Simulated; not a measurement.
Fractional charge and spin in the 6d shell of seaborgium: the spin-up occupation runs from 1 to 2 and the spin-down occupation from 0 to 1; the fullest corner is Sg3+, [Rn] 5f14 6d(up 2, down 1). Calculated with a radial shooting solver on a logarithmic mesh with Libxc functionals: scalar-relativistic Kohn-Sham, PBE, spin-polarised, spherical densities, finite nucleus; Fermi nuclear charge, rms radius of each element as measured or else 0.836 A^(1/3) + 0.57 fm. Energy (eV) minus the two flat planes that join the four corners (they meet along the diagonal where the two added fractions sum to one electron); zero is where a piecewise linear energy would lie.

down \ up,1,1.25,1.5,1.75,2
0,0.000,-1.085,-1.440,-1.075,0.000
0.25,-1.068,-1.375,-0.964,0.155,-0.993
0.5,-1.419,-0.960,0.205,-0.899,-1.319
0.75,-1.060,0.153,-0.905,-1.281,-0.984
1,0.000,-1.010,-1.340,-0.999,0.000

Corners above the fullest one (they belong to Sg4+ and the next ion): (up 2, down 0) 33.922 eV, (up 1, down 1) 34.739 eV, (up 1, down 0) 80.526 eV. With half an added electron in each spin the energy lies 0.205 eV from the planes, and with half an added electron in spin up alone -1.440 eV. The planes are only a guide here: the flat-plane condition holds for ground states with one frontier orbital, while this shell is degenerate and averaged over m.

Time and hardware: 25 timed runs behind this took 0.46 to 0.47 s of wall time each (median 0.46 s), on one thread (processor not recorded).
